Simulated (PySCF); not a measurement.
Isomers of C2H7F3OSi2.

All values: B3LYP/def2-SVPD (PySCF) at PBE0-D3(BJ)/def2-SVP geometries, gas phase, one conformer each. Core orbitals are frozen in the response; Δα² is half the sum of the squared differences of the principal polarisabilities.

**Question.** Rank by polarisability anisotropy Δα, highest first.
A. `[CH3:1][Si@@H:2]([O:3][SiH3:4])[C:5]([F:6])([F:7])[F:8]` with C1–Si2–O3–Si4 164°
B. `[OH:1][SiH2:2][C@@H:3]([SiH3:4])[C:5]([F:6])([F:7])[F:8]` with H–O1–Si2–C3 -168°, O1–Si2–C3–Si4 30°
C. `[CH3:1][O:2][Si@@H:3]([SiH3:4])[C:5]([F:6])([F:7])[F:8]` with C1–O2–Si3–Si4 177°
D. `[F:1][C:2]([F:3])([F:4])[CH2:5][SiH2:6][O:7][SiH3:8]` with C2–C5–Si6–O7 -178°, C5–Si6–O7–Si8 -178°

**Answer.** C (3.26 Å³), D (2.97 Å³), B (2.34 Å³), A (1.93 Å³).

**Question.** Rank by HOMO energy, highest first.
A. `[OH:1][SiH2:2][C@@H:3]([SiH3:4])[C:5]([F:6])([F:7])[F:8]` with H–O1–Si2–C3 -168°, O1–Si2–C3–Si4 30°
B. `[CH3:1][Si@@H:2]([O:3][SiH3:4])[C:5]([F:6])([F:7])[F:8]` with C1–Si2–O3–Si4 164°
C. `[CH3:1][O:2][Si@@H:3]([SiH3:4])[C:5]([F:6])([F:7])[F:8]` with C1–O2–Si3–Si4 177°

**Answer.** C (-8.27 eV), B (-8.63 eV), A (-8.78 eV).

**Question.** Rank by dipole moment, highest first.
A. `[F:1][C:2]([F:3])([F:4])[CH2:5][SiH2:6][O:7][SiH3:8]` with C2–C5–Si6–O7 -178°, C5–Si6–O7–Si8 -178°
B. `[CH3:1][O:2][Si@@H:3]([SiH3:4])[C:5]([F:6])([F:7])[F:8]` with C1–O2–Si3–Si4 177°
C. `[OH:1][SiH2:2][C@@H:3]([SiH3:4])[C:5]([F:6])([F:7])[F:8]` with H–O1–Si2–C3 -168°, O1–Si2–C3–Si4 30°

**Answer.** C (2.77 D), A (2.29 D), B (2.07 D).

All values together:

```tsv
SMILES	μ (D)	HOMO (eV)	LUMO (eV)	α (Å³)	Δα (Å³)	ΔSCF removal energy (eV)
FC(F)(F)C[SiH2]O[SiH3]	2.29	-8.66	-0.59	12.30	2.97	10.78
O[SiH2][C@@H]([SiH3])C(F)(F)F	2.77	-8.78	-0.61	12.39	2.34	10.85
CO[Si@@H]([SiH3])C(F)(F)F	2.07	-8.27	-0.65	13.15	3.26	10.25
C[Si@@H](O[SiH3])C(F)(F)F	2.24	-8.63	-0.41	12.17	1.93	10.62
```

Conformers: `[F:1][C:2]([F:3])([F:4])[CH2:5][SiH2:6][O:7][SiH3:8]` with C2–C5–Si6–O7 -178°, C5–Si6–O7–Si8 -178°; `[OH:1][SiH2:2][C@@H:3]([SiH3:4])[C:5]([F:6])([F:7])[F:8]` with H–O1–Si2–C3 -168°, O1–Si2–C3–Si4 30°; `[CH3:1][O:2][Si@@H:3]([SiH3:4])[C:5]([F:6])([F:7])[F:8]` with C1–O2–Si3–Si4 177°; `[CH3:1][Si@@H:2]([O:3][SiH3:4])[C:5]([F:6])([F:7])[F:8]` with C1–Si2–O3–Si4 164°.

Run times: 4 timed runs behind this (TDDFT B3LYP/def2-SVPD; inputs of 15 atoms) needed 4.2 to 6.7 min of wall time each, on one thread of Arm Neoverse V2. The hosts were shared with other jobs, which can slow a run.
